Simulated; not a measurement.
Reaction (isomerisation): `OCC[SiH2]O` → `CO[SiH2]OC`

Gas-phase electronic energies from the program, PBE0-D4/def2-TZVP geometries. CCSD(T)/CBS is the MP2 limit (def2-TZVPP, def2-QZVPP) plus CCSD(T) − MP2 in def2-TZVPP, frozen cores. DFT in def2-TZVPP. One conformer a species, not always the lowest.

(1) Is it downhill or uphill in electronic energy at CCSD(T)/CBS, and by how much? (Estimate.)

(2) What do these levels give: PBE-D4, r2SCAN-D4, PBE0-D4, ωB97X-V, B2PLYP, PBE, r2SCAN, PBE0, MP2/def2-TZVPP, CCSD/def2-TZVPP, MP2/def2-QZVPP, MP2/CBS(def2)? (Estimate.)

Largest T1 diagnostic among the species: 0.011.

Answers

(1) The calculation gave: Downhill: ΔE = -36.6 kJ/mol.

(2) Computed: PBE-D4 -30.7, r2SCAN-D4 -38.6, PBE0-D4 -31.6, ωB97X-V -41.2, B2PLYP -47.1, PBE -32.5, r2SCAN -38.9, PBE0 -33.0, MP2/def2-TZVPP -35.4, CCSD/def2-TZVPP -41.6, MP2/def2-QZVPP -35.0, MP2/CBS(def2) -33.3 kJ/mol.

In def2-TZVPP, CCSD(T) changes the Hartree–Fock value by +28.7 kJ/mol (the triples alone add +3.0 kJ/mol) and MP2 changes it by +32.0 kJ/mol. The D4 term adds +3.0 kJ/mol with B3LYP and +1.4 kJ/mol with PBE0; it sums over pairs of atoms, weighted by their polarisabilities, and B3LYP, whose exchange is more repulsive, gets the larger term.

B3LYP here is the variant with VWN-RPA as its local correlation; programs differ in this.

Wall times of runs on species here (13 atoms): PBE-D4/def2-TZVPP single point (2 runs), 2.8 to 2.9 s each; r2SCAN-D4/def2-TZVPP single point (2 runs), 4.7 to 6 s each; PBE0-D4/def2-TZVP relaxation (2 runs), 53 to 54 s each; PBE0-D4/def2-TZVP vibrational analysis, 3.4 min. They ran on 4 threads of Arm Neoverse V2 or Intel Xeon Platinum 8259CL. The hosts were shared with other jobs. The program was a development build.
